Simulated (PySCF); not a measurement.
# Electron correlation in Fr⁺ (francium, charge +1)

[Rn], closed-shell 1S. Computed with PySCF 2.14 in ANO-RCC-VTZP, with the spin-free X2C one-electron Hamiltonian (Gaussian nucleus). Frozen: [Xe] 4f14 5d10; 8 electrons correlated.

MP2 pair energies summed by pair of shells (mhartree):

```
 pair   energy  share (%)
6p-6p  -102.43       74.2
6s-6p   -30.72       22.3
6s-6s    -4.90        3.5
```

Total MP2 correlation energy: -138.05 mhartree.

Same-spin part -32.23 and opposite-spin part -105.82 mhartree; SCS-MP2 scales them by 1/3 and 6/5 to -137.73 mhartree.
